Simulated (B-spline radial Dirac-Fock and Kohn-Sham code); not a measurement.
Level of theory: relaxed Dirac-Fock hole states (ΔSCF) with Breit and QED corrections and a finite nucleus; a B-spline atomic structure program. Free atoms and ions in their tabulated ground configurations, energies from the vacuum level.

Q: Order these levels by binding energy, lowest first.
A. Au⁺ 4f7/2
B. Bh²⁺ 6p1/2
C. Xe⁵⁺ 4p3/2
D. Hs⁷⁺ 5f7/2
E. Au²⁺ 5s
F. Hs⁷⁺ 6p3/2

A: B (92.78 eV), A (97.97 eV), F (133.0 eV), D (138.6 eV), E (145.2 eV), C (220.0 eV).

Values without a named source are computed, but for edge energies of neutral atoms, which are taken from tables.
